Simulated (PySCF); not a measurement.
disodium (Na2), singlet, at a GFN2-xTB geometry (such geometries of metal compounds can be far from the true shape).

Here is a job for PySCF.
```python
from pyscf import gto, scf, dft, solvent

mol = gto.M(
    atom='''
Na   -0.00000000   -0.00000000   -1.36634921
Na    0.00000000    0.00000000    1.36634921
''',
    basis='def2-svp',
    verbose=4,
)

mf = dft.RKS(mol)
mf.xc = 'pbe0'
mf = mf.PCM()
mf.with_solvent.method = 'IEF-PCM'
mf.with_solvent.eps = 2.3741
mf.with_solvent.lebedev_order = 41
mf.kernel()
mf.analyze()
```

What does this run give for the number of basis functions, total energy, nuclear repulsion energy, HOMO-LUMO gap?


```
Quantity                         Result
-------------------------  ------------
number of basis functions            30
total energy               -324.2541 Eh
nuclear repulsion energy     23.4312 Eh
HOMO-LUMO gap                   2.64 eV
```
